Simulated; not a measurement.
# A barrier at the coupled-cluster level

Start structure (AlH₃OF₂, closed shell), relaxed at PBE0-D4/def2-TZVP:

```csv
atom,x (Å),y (Å),z (Å)
Al1,-0.6427,-0.5074,-0.2448
H2,0.0603,-1.9128,-0.1190
F3,-1.2055,-0.0482,-1.7303
F4,-1.4766,0.0959,1.0676
H5,1.7402,0.3745,0.1195
O6,0.8525,0.7425,0.0543
H7,0.6719,1.2554,0.8526
```

The step: AlHF₂ ([F][AlH][F]) + H₂O → AlHOF₂ ([OH][Al]([F])[F]) + H₂; bonds formed: H2–H5; dative contacts that become bonds: Al1–O6; bonds broken: Al1–H2, H5–O6. Computed with an electronic-structure code (basis: def2-TZVPP and def2-QZVPP); correlated methods freeze the cores. Extrapolation: Hartree–Fock as exp(−7.88 √X), correlation as X^−2.97. Energies below are by CCSD(T) at an estimated basis limit (MP2 extrapolated from triple and quadruple zeta, plus CCSD(T) − MP2 in triple zeta).

Task: What are the electronic barrier and the energy of the step, from the start structure to the end structure? (To be estimated.)

Result: Computed: Barrier 0.921 eV; step energy -0.170 eV (downhill); reverse barrier, their difference, 1.091 eV. Barrier and step energy count from the start structure, the reverse barrier from the end structure.

The saddle point: One imaginary mode of 1216i cm⁻¹.
| pair | start (Å) | saddle (Å) | end (Å) |
| --- | --- | --- | --- |
| Al1–O6 | 1.97 | 1.81 | 1.68 |
| H2–H5 | 2.85 | 1.07 | 0.76 |
| Al1–H2 | 1.58 | 1.74 | 2.20 |
| H5–O6 | 0.96 | 1.24 | 2.62 |

Zero-point energy (harmonic, PBE0-D4): ZPE is 1.020 eV at the start and 0.918 eV at the saddle, so the barrier goes from 0.921 to 0.819 eV.

First-order rate constant out of the start structure at 498 K by transition-state theory, with harmonic vibrational free energies alone and no tunnelling: ΔA‡ = 0.890 eV, so k = (kB T/h) exp(−ΔA‡/kB T) ≈ 10^4 s⁻¹ (an order of magnitude at best: rotation, the number of equivalent paths and anharmonicity are left out).

The T1 diagnostic stays at or below 0.013.

The step is the kind of ligand exchange by which a precursor binds to a hydroxyl group, or is hydrolysed, in atomic layer deposition of oxides.

Labels in which every atom is bracketed show which atoms are joined, not bond orders.

For scale, one of the runs: CCSD(T)/def2-TZVPP, 177 basis functions (an equivalent command: `dft run in.yaml --threads 2`). Hardware: 2 CPU threads, shared host. Wall time 55 s; peak host memory 1.7 GiB.
